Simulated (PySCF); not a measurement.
# Electron correlation in I³⁺ (iodine, charge +3)

[Kr] 4d10 5s2 5p2, high-spin 3P determinant. Computed with PySCF 2.14 in aug-cc-pVTZ-PP with one added diffuse shell each of d, f type with ECP28MDF (6s5p5d3f, 67 functions), with scalar relativity through the core potential. Frozen: 4s2 4p6 4d10; 4 electrons correlated.

```tsv
level	correlation energy (mhartree)
CCSD	-62.70
(T)	-1.18
CCSD(T)	-63.88
```

Diagnostics: T1 = 0.0056, D1 = 0.0149, largest double amplitude 0.089.

Cost of the coupled-cluster step: 2.9 s of wall time on 1 thread of Neoverse-V2 (shared host), for 4 correlated electrons.

Iterations:

```
CC2 = 0
CCSD nocc = (np.int64(3), np.int64(1)), nmo = (58, 58)
frozen orbitals [[0, 1, 2, 3, 4, 5, 6, 7, 8], [0, 1, 2, 3, 4, 5, 6, 7, 8]]
max_cycle = 100
direct = 0
conv_tol = 1e-08
conv_tol_normt = 1e-06
diis_space = 8
diis_start_cycle = 0
Init t2, MP2 energy = -0.0493951063098609
Init E_corr(UCCSD) = -0.0493951063136675
cycle = 1  E_corr(UCCSD) = -0.0591520208344308  dE = -0.00975691452  norm(t1,t2) = 0.0364939
cycle = 2  E_corr(UCCSD) = -0.0615311637673505  dE = -0.00237914293  norm(t1,t2) = 0.0124927
cycle = 3  E_corr(UCCSD) = -0.0627164777903162  dE = -0.00118531402  norm(t1,t2) = 0.00511745
cycle = 4  E_corr(UCCSD) = -0.0626974856173173  dE = 1.8992173e-05  norm(t1,t2) = 0.000707605
cycle = 5  E_corr(UCCSD) = -0.0627014922040231  dE = -4.00658671e-06  norm(t1,t2) = 8.67031e-05
cycle = 6  E_corr(UCCSD) = -0.0627008189615434  dE = 6.7324248e-07  norm(t1,t2) = 1.32395e-05
cycle = 7  E_corr(UCCSD) = -0.0627010992498295  dE = -2.80288286e-07  norm(t1,t2) = 1.71645e-06
cycle = 8  E_corr(UCCSD) = -0.0627010283012253  dE = 7.09486042e-08  norm(t1,t2) = 2.7448e-07
cycle = 9  E_corr(UCCSD) = -0.0627010319178156  dE = -3.61659031e-09  norm(t1,t2) = 4.77207e-08
UCCSD converged
E(UCCSD) = -292.6275794565184  E_corr = -0.06270103191781562
UCCSD(T) correction = -0.00117520994896733
```
